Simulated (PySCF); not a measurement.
1,3-dioxetane-2-carbaldehyde (C₃H₄O₃), SMILES C1OC(O1)C=O. Heavy atoms are numbered as in [O:1]=[CH:2][CH:3]1[O:4][CH2:5][O:6]1. Hydrogens are named by the atom that carries them.

Geometry optimised at r2SCAN-D4/def2-SVP. One conformer was computed; it need not be the lowest.

Method: PySCF with KT2/pcSseg-1.

GIAO shieldings, no solvent; atoms alike by connectivity are averaged. δ = σ(ref) − σ: ¹⁷O against H2O (σ = 330.4 ppm); ¹³C against TMS (σ = 185.1 ppm); ¹H against TMS (σ = 31.47 ppm), references at their B3LYP-D3(BJ)/def2-TZVP geometries, non-relativistic.

```csv
atoms,nucleus,count,δ (ppm)
O1,¹⁷O,1,652.8
O4,¹⁷O,2,76.9
C2 (CH),¹³C,1,[?]
C3 (CH),¹³C,1,[?]
C5 (CH2),¹³C,1,[?]
H on C2,¹H,1,10.07
H on C5,¹H,2,[?]
H on C3,¹H,1,5.89
```

**Question.** Fill in the missing entries. (An estimate is asked for; the answer gives what the named calculation found.)

**Answer.** 
- C5 (CH2), δ (ppm): 116.1
- C2 (CH), δ (ppm): 186.2
- C3 (CH), δ (ppm): 116.7
- H on C5, δ (ppm): 6.91
